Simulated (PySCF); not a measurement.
Structure problem from calculated spectra and properties.

Formula: C4H11NSi2.

| Item | Value |
| --- | --- |
| Rotational structure | rotational constants A, B, C: 1.563, 1.340, 1.155 GHz [GFN2-xTB] |
| UV, first state | lowest singlet excitation: 5.94 eV (209 nm, f = 0.005) [TDDFT wB97X-D/def2-SVPD] |
| Triplet | lowest triplet excitation (Tamm–Dancoff): 5.11 eV [TDA wB97X-D/def2-SVPD] |
| Dipole | 1.15 D [wB97X-D/def2-SVPD] |
| UV, strongest line | among the 8 lowest singlet transitions: S7 at 7.25 eV (171 nm, f = 0.144) [TDDFT wB97X-D/def2-SVPD] |
| Polarisability | 108.7 au [wB97X-D/def2-SVPD] |
| 13C NMR | chemical shifts (computed TMS as zero) by class: 101.5 (1 C), 95.3 (1 C), 14.7 (1 C), 9.4 (1 C) ppm [GIAO PBE0/pcSseg-1] |

The electronic properties come from PySCF, for the isolated species, density fitting. Levels stand in brackets. Isolated species at its GFN2-xTB geometry (one conformer only). GFN2-xTB frequencies show an imaginary mode (30i cm⁻¹), so this geometry is no minimum at that level. NMR values are class means; diastereotopic atoms form classes of their own.

**Question.** Propose a structure and show how it fits.

**Answer.** Numbering: `[CH:1]#[C:2][Si@@:3]([NH2:4])([SiH3:5])[CH2:6][CH3:7]`. Its formula, C4H11NSi2, gives 2 degrees of unsaturation: 0 rings and 2 π bonds in the structure found. 4 carbons fall into 4 classes; from least to most shielded: terminal alkyne carbon [C1] (101.5 ppm), alkyne carbon [C2] (95.3 ppm), sp3 carbon bound to silicon [C6] (14.7 ppm), methyl carbon [C7] (9.4 ppm). The optimised geometry has point group C1 and is an asymmetric top. Structure: `C#C[Si@@](N)([SiH3])CC`. Computed isomers that give other values at the same levels: `C[C@H](C#N)C([SiH3])[SiH3]` (13C chemical shifts (computed TMS as zero) by class: 125.9 (1 C), 26.5 (1 C), 25.4 (1 C), 7.7 (1 C) ppm); `C#C[SiH2][Si@H](C)NC` (13C chemical shifts (computed TMS as zero) by class: 105.5 (1 C), 84.1 (1 C), 32.8 (1 C), -3.1 (1 C) ppm); `N#CC[C@H]([SiH3])C[SiH3]` (13C chemical shifts (computed TMS as zero) by class: 122.9 (1 C), 27.6 (1 C), 20.2 (1 C), 14.3 (1 C) ppm). The assignments are read from this structure; whether some other isomer fits the data as well wasn't checked. The mirror image fits equally.

Conformer computed: `[CH:1]#[C:2][Si@@:3]([NH2:4])([SiH3:5])[CH2:6][CH3:7]`: C2–Si3–C6–C7 -62°, H–N4–Si3–C2 -66°, H–N4–Si3–C2 72°.

Wall time of the runs with 18 atoms in the input: PBE0/pcSseg-1 NMR shielding (4 runs), 52 to 59 s each; TDDFT wB97X-D/def2-SVPD, 1.9 min. They ran on one thread of Arm Neoverse N1 or Intel Xeon at 2.7 GHz. Each time covers all that its run computed. The hosts were shared with other jobs, which can slow a run.
